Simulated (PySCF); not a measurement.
These compounds are isomers of formula C₅H₁₁N₂PSi.

A. SMILES CNP1(=N[SiH3])C=CC=C1
B. SMILES P[Si@H]1CC[C@@H](C#N)CN1
C. SMILES [SiH2](N1[C@H](C)[C@H](C#N)C1)P

Spectrum 1. $^{1}$H NMR (500 MHz, computed): δ 5.46 (m, 1H), 3.36 (m, 1H), 3.30 (m, 1H), 2.48 (m, 1H), 2.25 (m, 1H), 2.08 (m, 1H), 1.05 (m, 1H), 0.85 (m, 2H), 0.68 (m, 1H), 0.43 (br s, 1H). $^{13}$C{$^{1}$H} NMR (computed): δ 125.9 (C), 49.9 (CH2), 32.0 (CH), 31.1 (CH2), 14.0 (CH2).

Spectrum 2. $^{1}$H NMR (500 MHz, computed): δ 6.88 (m, 2H), 5.96 (m, 2H), 4.76 (m, 3H), 2.61 (m, 3H), 1.35 (br s, 1H). $^{13}$C{$^{1}$H} NMR (computed): δ 147.2 (CH), 137.1 (CH), 27.9 (CH3).

Spectrum 3. $^{1}$H NMR (500 MHz, computed): δ 5.10 (m, 1H), 5.09 (m, 1H), 4.15 (m, 1H), 4.01 (m, 1H), 3.85 (m, 1H), 3.39 (m, 1H), 1.78 (d, 3H), 1.00 (m, 2H). $^{13}$C{$^{1}$H} NMR (computed): δ 123.9 (C), 59.5 (CH), 53.4 (CH2), 24.4 (CH), 22.9 (CH3).

[PySCF 2.14: PBE0/pcSseg-1 with gauge-including orbitals; geometry from GFN2-xTB; gas phase; rapidly exchanging positions averaged; single conformer; no relativistic terms]

δ = σ(ref) − σ, references computed at the same level: $^{1}$H (σref 31.72) and $^{13}$C (σref 186.93) against TMS. Splittings of carbon signals by F and P are missing where no couplings were computed. Where no couplings were computed, multiplicities follow the n + 1 count of equivalent neighbours, and m marks all less simple cases (inequivalent or close neighbours, rings, F or P nearby). Shifts are as computed. Against solution values, carbons near 30 ppm lie about +3 ppm off and those near 130 ppm about +5 ppm. Of 1211 compounds with measured shifts, 218 miss one by over three times the rms of a fit or turn the order of signals round; such compounds aren't used in these exercises. OH and NH positions are gas-phase values without hydrogen bonding to other molecules.

Q: Match each spectrum to its structure.

A: 1–B, 2–A, 3–C.

- Spectrum 1 (B): 5 $^{13}$C signals; δC 125.9 is a nitrile carbon; δC 49.9 is an sp3 CH2 bonded to N.
- Spectrum 2 (A): 3 $^{13}$C signals; δC 147.2 is an alkene CH; δC 137.1 is an alkene CH.
- Spectrum 3 (C): 5 $^{13}$C signals; δC 123.9 is a nitrile carbon; δC 59.5 is an sp3 CH bonded to N.

Time and hardware: 3 timed runs behind this (PBE0/pcSseg-1 NMR shielding; inputs of 20 atoms) took 50 to 85 s of wall time each, on one thread of Arm Neoverse N1 or Arm Neoverse V1. The hosts were shared with other jobs.
